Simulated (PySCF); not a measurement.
C4H14Si2, SMILES C[SiH2]C[SiH](C)C, singlet (GFN2-xTB optimised geometry):

```
20

Si    -1.702     0.743     0.000
C     -2.338     2.534     0.000
C      0.198     0.743     0.000
Si     1.028    -0.962     0.173
C      2.920    -0.763     0.061
C      0.435    -2.119    -1.213
H     -2.208     0.051     1.193
H     -2.210     0.062    -1.199
H     -2.003     3.074     0.881
H     -3.423     2.564    -0.009
H     -1.989     3.082    -0.871
H      0.549     1.381     0.812
H      0.547     1.217    -0.919
H      0.685    -1.549     1.481
H      3.423    -1.719     0.171
H      3.294    -0.106     0.840
H      3.222    -0.343    -0.894
H     -0.633    -2.295    -1.137
H      0.933    -3.082    -1.166
H      0.628    -1.698    -2.195
```

Calculation: PBE0/def2-SVP in PySCF.

Question: What are the frontier orbital energies and the dipole moment?

Answer: HOMO-2 -8.75 eV, HOMO-1 -8.40 eV, HOMO -7.99 eV, LUMO 1.41 eV, LUMO+1 1.48 eV; dipole moment 0.96 D.

On the same geometry PBE/def2-SVP (PySCF) gives HOMO-2 -7.38 eV, HOMO-1 -7.07 eV, HOMO -6.71 eV, LUMO 0.59 eV, LUMO+1 0.66 eV; dipole moment 1.00 D.

Meta-Löwdin charges at PBE0/def2-SVP: Si1 0.62, C2 -0.54, C3 -0.65, Si4 0.76, C5 -0.55, C6 -0.55, H7 -0.11, H8 -0.11, H9 0.11, H10 0.12, H11 0.11, H12 0.12, H13 0.12, H14 -0.12, H15 0.11, H16 0.11, H17 0.11, H18 0.12, H19 0.11, H20 0.11.
